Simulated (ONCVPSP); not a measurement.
erbium (Er) ONCV: all-electron and pseudo phase curves

```
Element                 : Er (Z = 68)
Generator               : ONCVPSP 4.0.1
Type                    : optimised norm-conserving Vanderbilt (ONCV)
Functional              : PBE
Relativity              : fully relativistic
Frozen core             : [Kr] 4d10 4f11
Valence charge          : 11
Reference configuration : 5s2 5p6 5d1 6s2
Partial waves           : 5s+6s: rc 2.15 bohr, ncon 3, nbas 6, qcut 5.2 1/bohr, 2 projectors; 5p: rc 2.10 bohr, ncon 4, nbas 7, qcut 5.9 1/bohr, 2 projectors, debl 0.4 Ha; 5d: rc 3.10 bohr, ncon 3, nbas 8, qcut 4.6 1/bohr, 2 projectors, debl 1.1 Ha
Local potential         : polynomial inside 1.55 bohr (lpopt 5, dvloc0 6 Ha)
Core correction         : Teter function fitted to the true core (icmod 2), fcfact 0.25
```

Open shells are filled in proportion to 2j + 1.

In the p channel the program set the typed energies aside and used -1.033, 0.250 Ha (j = l + 1/2; the other j can differ).

The phase is arctan(r·R′/R) of the radial function R(r), unwrapped; energies in Ha, scanned from -4 to 5 Ha. A pole is an energy at which the radial function vanishes at the test radius. The pseudo phase is shifted by a multiple of π to meet the all-electron one at the reference energy, and phase errors are pseudo minus all-electron; the curves can meet again beyond the range given. Levels narrower than the energy grid can be missing from the lists of poles.

```csv
channel,radius (bohr),reference energy (Ha),"poles, all-electron","poles, pseudo",unbroken range about the reference energy with phases within 0.05 rad,phase error 1 Ha above the reference energy (rad)
s,2.18,-0.16,"-1.88, 3.50","-1.88, 3.23",below 4.0,-0.006
p3/2,2.13,-1.03,-0.57,"-0.57, 4.99",the whole range,-0.000
p1/2,2.13,-1.24,"-0.89, 4.70","-0.89, 4.57",the whole range,-0.000
d5/2,3.15,-0.07,"0.18, 2.37","0.18, 2.38",below 3.4,-0.000
d3/2,3.15,-0.08,"0.15, 2.32","0.15, 2.34",below 3.3,-0.000
```

Phases in the s channel:

| E (Ha) | all-electron | pseudo |
| --- | --- | --- |
| -3.98 | 1.330 | 1.329 |
| -3.50 | 1.292 | 1.292 |
| -3.02 | 1.220 | 1.220 |
| -2.54 | 0.970 | 0.969 |
| -2.06 | -1.347 | -1.347 |
| -1.58 | -1.720 | -1.720 |
| -1.10 | -1.852 | -1.852 |
| -0.62 | -2.001 | -2.002 |
| -0.14 | -2.295 | -2.295 |
| 0.34 | -3.080 | -3.083 |
| 0.82 | -4.004 | -4.010 |
| 1.30 | -4.359 | -4.365 |
| 1.78 | -4.510 | -4.517 |
| 2.26 | -4.593 | -4.603 |
| 2.74 | -4.649 | -4.662 |
| 3.22 | -4.691 | -4.711 |
| 3.70 | -4.727 | -4.761 |
| 4.18 | -4.762 | -4.826 |
| 4.66 | -4.801 | -4.955 |

Cost: the ONCVPSP run behind this needed 5.6 s of wall time on one thread (processor not recorded).
